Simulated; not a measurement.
Co2(CO)6(mu-HCCCl) (C₈HClCo₂O₆). The state is a singlet with charge 0. Geometry PBE-D4/def2-SVP, basis def2-TZVP.

```xyz
18

Co    1.1644    0.3144   -0.2798
C     2.6788   -0.2728   -0.9833
O     3.6627   -0.6658   -1.4474
C     1.7365    0.8535    1.3414
O     2.1056    1.1767    2.3875
C     0.9210    1.8262   -1.2430
O     0.7571    2.7792   -1.8757
Co   -1.1905   -0.1732    0.2922
C    -2.5190   -1.3424    0.2610
O    -3.3808   -2.1134    0.2325
C    -1.1488    0.2396    2.0458
O    -1.1124    0.4819    3.1750
C    -1.9767    1.2361   -0.5248
O    -2.4748    2.1283   -1.0644
C    -0.0789   -0.9399   -1.1276
H    -0.2538   -1.2944   -2.1493
C     0.3121   -1.3884    0.1015
Cl    0.7974   -2.8456    0.8582
```

```tsv
run	HOMO (eV)	LUMO (eV)
A	-7.17	-2.69
B	-6.52	-4.13
C	-8.37	-1.56
D	-6.39	-3.79
E	-6.15	-3.73
F	-6.24	-3.84
```

Single mean-field runs in def2-TZVP are fitted with def2-universal-jkfit.

**Question.** The runs used CAM-B3LYP, LDA (SPW92), PBE, PBE0, r2SCAN, revPBE. Estimate which is which.

**Answer.** A PBE0 (25 % exact exchange); B LDA (SPW92) (0 % exact exchange); C CAM-B3LYP (range-separated); D r2SCAN (0 % exact exchange); E revPBE (0 % exact exchange); F PBE (0 % exact exchange). Exact exchange lowers occupied and raises empty levels; among semilocal functionals meta-GGAs tend to open the gap a little, and such runs are hard to tell apart. The gap grows from 2.39 eV (LDA (SPW92)) to 6.81 eV (CAM-B3LYP). The restricted singlet is unstable towards broken spin symmetry in Hartree–Fock (as tested in another run); at PBE0-D4/def2-TZVP, LDA (SPW92)/def2-TZVP, CAM-B3LYP-D4/def2-TZVP, r2SCAN-D4/def2-TZVP and others this wasn't settled.

Time and hardware: 6 timed runs behind this (inputs of 18 atoms) took 2.3 to 4 s of wall time each (median 3.2 s), on one NVIDIA H100 GPU, with 2 threads of AMD EPYC 7R13. Among them: PBE-D4/def2-TZVP single point, 2.6 s; PBE0-D4/def2-TZVP single point, 3.1 s; r2SCAN-D4/def2-TZVP single point, 3.3 s; CAM-B3LYP-D4/def2-TZVP single point, 4 s. This isn't a like-for-like benchmark. The hosts and some GPUs were shared with other jobs. The program was a development build.
